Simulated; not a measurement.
All-electron atom: Mt in [Hg] 5f14 6p5 6d8 7s2 (a chosen configuration; the ground configuration is not known). All-electron calculation, Dirac Kohn-Sham, PBE, spin-unpolarised, spherical densities, point nucleus; open shells fill j = l - 1/2 first. Program: a radial shooting solver on a logarithmic mesh with Libxc functionals.

Normalised radial functions P(r) = r R(r) (large component), r in bohr:

```
   r/bohr * 5f7/2, o 7s1/2, + 7p1/2 (the largest magnitude, 1.25, reaches the edge; | marks zero, & curves that meet)
 0.001036                             &o
 0.001438                             &o
 0.001981                             &o
 0.002728                             &o
 0.003787                             *&
 0.005215                             *&
 0.007239                             *&
  0.00997                             &+
  0.01384                            o*+
  0.01906                           o *+
  0.02646                           o *+
  0.03644                            o+*
  0.05018                            +o *
  0.06965                           + | o *
  0.09592                            +| o     *
   0.1332                            o|+           *
   0.1834                         o   |  +           *
   0.2546                            o+         *
   0.3506                        * +  |    o
   0.4866        *                  + | o
   0.6702  *                     o    |  +
   0.9229       *              o      |    +
    1.281                 *           +  o
    1.764                      +  *   |            o
    2.449                 +          *|              o
    3.373                 +           *          o
    4.682                     +       *    o
    6.448                         +   *o
    8.951                           + &
    12.33                             &
```

5f7/2: eigenvalue -48.724 eV, 1 radial node at r = 0.319 bohr, <r> = 0.786 bohr, 90 % of the charge inside 1.20 bohr. 7s1/2: eigenvalue -8.385 eV, 6 radial nodes at r = 0.0107, 0.0469, 0.122, 0.264, 0.540, 1.18 bohr, <r> = 2.65 bohr, 90 % of the charge inside 3.91 bohr. 7p1/2 (empty): eigenvalue -2.534 eV, 5 radial nodes at r = 0.0378, 0.115, 0.263, 0.558, 1.30 bohr, <r> = 3.60 bohr, 90 % of the charge inside 5.57 bohr.

Run time: the calculation behind this needed 0.24 s on one thread (processor not recorded).
